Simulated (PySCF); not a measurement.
Spectrum to structure. Computed with TDDFT B3LYP/def2-SVPD, vertical, gas phase, core orbitals frozen in the response (PySCF). Geometries: PBE0-D3(BJ)/def2-SVP, one conformer each.

```csv
state,E (eV),f,"main configurations (H = HOMO, L = LUMO)"
S1,4.37,0.0000,"H→L (88%), H-2→L (11%)"
S2,5.62,0.0063,H-1→L (100%)
S3,5.90,0.0004,"H-2→L (88%), H→L (11%)"
S4,6.18,0.0060,H→L+1 (95%)
S5,6.39,0.0002,"H-1→L+2 (35%), H→L+4 (24%), H-1→L+3 (18%)"
S6,6.49,0.018,"H→L+2 (41%), H-1→L+4 (22%), H-1→L+1 (16%)"
S7,6.52,0.0037,"H-1→L+1 (65%), H→L+4 (16%), H→L+2 (9%)"
S8,6.56,0.0046,"H→L+4 (32%), H-1→L+2 (27%), H-1→L+1 (13%)"
S9,6.85,0.017,"H→L+3 (39%), H→L+2 (30%), H-2→L+1 (12%)"
S10,7.23,0.021,"H-2→L+1 (76%), H→L+5 (9%)"
```

Triplets computed (Tamm–Dancoff): 3.86, 5.30, 5.41, 5.73 eV.

Question: Which candidate is it? All have the formula C6H8O.
A. `C1C[C@@H](CC#C)O1`
B. `CC#CCC(C)=O`
C. `C1C(CO)C=CC=1`
D. `O[C@@H]1[C@H]2C=CC[C@@H]12`

Answer: B. Its S1, at 4.37 eV, is the lowest among the candidates; the nearest of the others has S1 at 4.78 eV. S1 is HOMO→LUMO (88%), HOMO-2→LUMO (11%). Löwdin shares by element: HOMO carbon 39% or more, oxygen 37% (atoms not listed hold the other 24%); LUMO carbon 55% or more, oxygen 32%. At the same level the other candidates give, for their lowest levels:
- `O[C@@H]1[C@H]2C=CC[C@@H]12`: 5.63 eV (f 0.074); 5.71 eV (f 0.038); 6.14 eV (f 0.004); 6.45 eV (f 0.016); 6.55 eV (f 0.012); T1 4.02 eV; HOMO -6.26, LUMO -0.02 eV
- `C#CC[C@@H]1CCO1`: 6.48 eV (f 0.003); 6.56 eV (f 0.006); 6.68 eV (f 0.002); 6.74 eV (f 0.004); 7.03 eV (f 0.006); T1 5.36 eV; HOMO -7.11, LUMO 0.35 eV
- `OCC1C=CC=C1`: 4.78 eV (f 0.054); 5.52 eV (f 0.011); 6.04 eV (f 0.012); 6.43 eV (f 0.010); 6.49 eV (f 0.025); T1 3.00 eV; HOMO -6.39, LUMO -1.17 eV

Shape of the structure used: `[CH3:1][C:2]#[C:3][CH2:4][C:5]([CH3:6])=[O:7]`: C3–C4–C5–C6 -2°.

Timing: 4 timed runs behind this (TDDFT B3LYP/def2-SVPD; inputs of 15 atoms) took 59 s to 2.6 min of wall time each, on one thread (processor not recorded).
